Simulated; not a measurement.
The geometry has Th symmetry (within 0.05 Å) and had no frequency check at the DFT level, so a distortion to lower symmetry isn't ruled out.

Z-matrix (Å, degrees):
```
O
Ge 1 1.7836
Ge 1 1.7836 2 136.26
O 2 1.7836 1 110.12 3 -22.74
Ge 4 1.7836 2 136.23 1 98.74
O 5 1.7836 4 110.12 2 22.82
Ge 6 1.7836 5 136.28 4 -98.78
O 7 1.7836 6 110.12 5 98.77
Ge 8 1.7836 7 136.24 6 -22.80
O 9 1.7836 8 110.12 7 -98.77
Ge 10 1.7836 9 136.24 8 22.74
O 11 1.7836 10 110.12 9 -22.75
Ge 12 1.7836 11 136.23 10 98.78
O 13 1.7836 12 110.12 11 22.79
Ge 14 1.7836 13 136.28 12 -98.78
O 15 1.7836 14 110.13 13 -22.84
O 15 1.7836 14 110.12 13 98.79
O 7 1.7836 6 110.13 5 -22.86
O 11 1.7836 10 110.12 9 98.88
O 2 1.7836 1 110.11 3 98.89
C 5 1.9381 6 108.80 7 142.04
H 21 1.1059 5 109.35 6 168.78
H 21 1.1059 22 109.60 5 -119.84
H 21 1.1059 22 109.60 23 -120.32
C 9 1.9381 10 108.81 11 141.93
H 25 1.1059 9 109.34 10 48.75
H 25 1.1059 26 109.60 9 119.83
H 25 1.1059 26 109.60 27 120.33
C 13 1.9381 14 108.80 15 142.03
H 29 1.1059 13 109.35 14 168.77
H 29 1.1059 30 109.60 13 119.83
H 29 1.1059 30 109.60 31 120.32
C 15 1.9381 14 108.80 13 -142.02
H 33 1.1059 15 109.35 14 -168.78
H 33 1.1059 34 109.60 15 119.84
H 33 1.1059 34 109.60 35 120.32
C 7 1.9382 6 108.81 5 -142.05
H 37 1.1059 7 109.35 6 -168.79
H 37 1.1059 38 109.60 7 119.85
H 37 1.1059 38 109.60 39 120.32
C 2 1.9382 1 108.81 3 -141.93
H 41 1.1059 2 109.35 1 -168.77
H 41 1.1059 42 109.60 2 119.83
H 41 1.1059 42 109.60 43 120.32
C 11 1.9382 10 108.81 9 -141.93
H 45 1.1059 11 109.34 10 -168.76
H 45 1.1059 46 109.60 11 119.83
H 45 1.1059 46 109.60 47 120.32
C 3 1.9382 1 108.81 2 141.93
H 49 1.1059 3 109.35 1 168.77
H 49 1.1059 50 109.60 3 119.84
H 49 1.1059 50 109.60 51 120.32
```
Charge 0, multiplicity 1.

Task: Estimate the LUMO, dipole moment, HOMO, vertical ionisation energy (Delta-SCF), HOMO–LUMO gap and total energy that PBE0-D3(BJ)/def2-SVP // PBE-D3(BJ)/def2-SVP returns for this input.

Result: 
```yaml
LUMO: -0.22 eV
dipole_moment: 0.00 D
HOMO: -8.10 eV
vertical ionisation energy (Delta-SCF): 9.29 eV
HOMO–LUMO gap: 7.88 eV
total_energy: -485245.97 eV
```
